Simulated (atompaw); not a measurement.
## LDA (PW92) PAW (atompaw) dataset for curium, scalar-relativistic all-electron reference.

atompaw 4.2.0.5 was run on this input:

```
Cm 96
LDA-PW scalarrelativistic loggrid 2001 logderivrange -6 5 276
7 7 6 5 0 0
7 0 1.75
7 1 0.25
6 2 1
5 3 7
0 0 0
c
c
c
c
c
v
v
c
c
c
c
v
v
c
c
c
v
c
v
3
3.00 2.60 2.10 2.40
n
n
y
0.9
n
y
0.05
n
custom rrkj vanderbiltortho sinc
bessel
2.60
2.05
2.30
2.95
3.00
3.00
1.60
1.60
PWSCFOUT
UPFDX 0.0125d0 UPFXMIN -7.d0 UPFZMESH 96.d0
END
```

Command:

```bash
atompaw < Cm.input > Cm.log
```

Output (summary file):

```
[... start of the log left out ...]
         rc =    3.0197452301138257
        irc =         1530
   rc_shape =    2.6092633575966686
    rc_vloc =    2.1030501098526475
    rc_core =    2.4002655634521326
   Vloc: truncated form - Vps(r)=A.sin(qr)/r for r<rc
   Projector type: RRKJ pseudization + Vanderbilt ortho.
   Sinc^2 compensation charge shape zeroed at   2.6093E+00

 Number of basis functions     8
 No.   n  nodes  l      Energy         Cp coeff         Occ
  1    6    5    0   -0.4167323E+01 -0.2248730E+01  0.2000000E+01
  2    7    6    0   -0.3655296E+00  0.8355796E+01  0.1750000E+01
  3    6    4    1   -0.1948873E+01  0.1145817E+00  0.6000000E+01
  4    7    5    1   -0.1022931E+00 -0.5129025E+01  0.2500000E+00
  5    6    3    2   -0.1836068E+00 -0.2432675E+02  0.1000000E+01
  6  999    4    2    0.9000000E+00  0.5756829E-01  0.0000000E+00
  7    5    1    3   -0.5390462E+00 -0.3352014E+02  0.7000000E+01
  8  999    2    3    0.5000000E-01 -0.5332266E+02  0.0000000E+00

 Eigenvalues of overlap operator (in the basis of projectors):
    1       -2.92476000E-01
    2        3.98996206E-02
    3        3.18469113E-01
    4        1.85065628E+00
    5        6.17587146E+00
    6        6.40860783E+00
    7        2.42235314E+01
    8        7.37625934E+02

The overlap operator has at least one negative eigenvalue!
It might be not positive definite...
Program is stopping.
This probably means that your projectors are too similar
or that your PAW basis is incomplete.
Advice: try to change your input parameters (f.i. : reference energies).
```

The run stopped because the overlap operator built from these waves and projectors is not positive definite.

The run took about 10 s on one core of a shared server CPU.
